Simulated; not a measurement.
Input (B2PLYP/def2-TZVPD):

Input:
```yaml
crystal:
  periodic: [false, false, false]
  atoms:
    - {symbol: C, position_ang: [-0.90460423, -0.84732698, 0.11065920]}
    - {symbol: C, position_ang: [-1.06018108, 0.61470875, -0.21602431]}
    - {symbol: C, position_ang: [0.15747036, 0.12761119, 0.49611742]}
    - {symbol: N, position_ang: [1.44757121, 0.09578820, -0.26068901]}
    - {symbol: H, position_ang: [-0.71084687, -1.52651156, -0.71038905]}
    - {symbol: H, position_ang: [-1.48809910, -1.27667292, 0.91219987]}
    - {symbol: H, position_ang: [-1.75324154, 1.21500696, 0.35544829]}
    - {symbol: H, position_ang: [-0.96997087, 0.90861000, -1.25450300]}
    - {symbol: H, position_ang: [0.33551045, 0.37797384, 1.53179942]}
    - {symbol: H, position_ang: [1.91776843, 1.00575094, -0.23487798]}
    - {symbol: H, position_ang: [2.08906113, -0.60397470, 0.12480599]}
    - {symbol: H, position_ang: [1.29070966, -0.14065778, -1.24417437]}
basis:
  gaussian:
    orbitals: def2-TZVPD
hamiltonian:
  xc: {name: B2PLYP}
total_charge: 1
magnetization: {spin_polarized: false}
correlation: {electrons: outside_noble_gas}
```

End of the output:

```
WARN dft: RAYON_NUM_THREADS=4 ignored (pool sized by the plan → 4); use --threads N
Functional definition: B2PLYP
integrals: 0.44 GiB planned
1548 factors; integrals over basis functions are off by at most 1.2e-3 eV
mean field: 1.28 GiB planned
mean field evaluation 1: about -4704.0013 eV, gradient 7.1e1 eV
mean field evaluation 2: about -4704.0019 eV, gradient 7.1e1 eV
mean field evaluation 4: about -4715.0269 eV, gradient 3.4e0 eV
mean field evaluation 8: about -4715.0554 eV, gradient 3.6e-1 eV
mean field evaluation 16: about -4715.0557 eV, gradient 4.5e-5 eV
mean field -4715.05569997 eV, -173.2751009945 hartree, gradient 6.2e-6 eV, S^2 0.000000; 0 other end points of the search recorded, 0 dependent functions left out
4 core orbitals not correlated
reference -4715.05584544 eV, -173.2751063403 hartree; 12, 12 occupied and 204, 204 virtual orbitals, 1548 factors
second order -22.90655340 eV of doubles, -0.00000000 eV of singles
Total energy: -4721.24061486 eV, -173.5023924242 hartree
```
